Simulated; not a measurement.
Reactions of C2H6BFO, SMILES `COB(C)F`.

Program: an electronic-structure code. Geometries: PBE0-D4/def2-TZVP. ΔE: electronic, gas phase. CBS: MP2 limit from def2 TZ/QZ plus the TZ coupled-cluster correction, frozen cores. This one scheme is used for every species. Double bonds are as drawn, so ΔE can hold a change between cis and trans. DFT in def2-TZVPP. def2 core potentials past Kr. For Br, Ge, Nb outer-core shells are correlated without core-valence functions, which leaves a few kJ/mol of doubt a bond. Scalar relativity is left out up to krypton. One conformer a species, not always the lowest.

```tsv
reaction	CCSD(T)/CBS(def2) (kJ/mol)
`COB(C)F` + `[OH][AlH][Cl]` → `CBOC` + `[OH][Al]([F])[Cl]`	-34
`COB(C)F` + `[NH2][Nb](=[O])([OH])[F]` → `COB(F)F` + `[CH3][Nb]([NH2])(=[O])[OH]`	?
`COB(C)F` + `[AlH2][CH2][AlH2]` → `COB(F)[CH2][AlH2]` + `[CH3][AlH2]`	9
`COB(C)F` + `CC(=O)O` → `CB(F)OC(C)=O` + CH₃OH	32
`COB(C)F` + `O/C=C(\O)F` → `COB(O)F` + `C/C(F)=C\O`	-144
`COB(C)F` + NH₃ → `CB(N)F` + CH₃OH	?
`COB(C)F` + `C[NH][GeH]([OH])[Cl]` → `CB(O)F` + `C[NH][GeH]([Cl])[O]C`	-4
`COB(C)F` + `C[NH][AlH][NH2]` → `C[N](C)[AlH][NH2]` + `CB(O)F`	-32
`COB(C)F` + `BCl` → `CB(F)BCl` + CH₃OH	?
`COB(C)F` + `[OH][Al]([OH])[Br]` → `C[O][Al]([OH])[Br]` + `COBF`	107
```

(1) Fill in the missing values. (Estimate.)

Largest T1 diagnostic: 0.022, for `[NH2][Nb](=[O])([OH])[F]`.

Results:

(1) Computed: `COB(C)F` + `[NH2][Nb](=[O])([OH])[F]` → `COB(F)F` + `[CH3][Nb]([NH2])(=[O])[OH]`: +43.6 kJ/mol; `COB(C)F` + NH₃ → `CB(N)F` + CH₃OH: +19.5 kJ/mol; `COB(C)F` + `BCl` → `CB(F)BCl` + CH₃OH: +170.3 kJ/mol.

Wall times of runs on species here (4 to 14 atoms): PBE0-D4/def2-TZVPP single point (28 runs), 0.46 to 6.5 s each on 2 to 4 threads, plus one NVIDIA H100 GPU for 2 of the runs; PBE0-D4/def2-TZVP vibrational analysis (23 runs), 3.1 s to 3.1 min each on 2 to 4 threads. They ran on various AMD EPYC, Arm Neoverse and Intel Xeon processors (where recorded). Some hosts and some GPUs were shared, and the program was a development build.
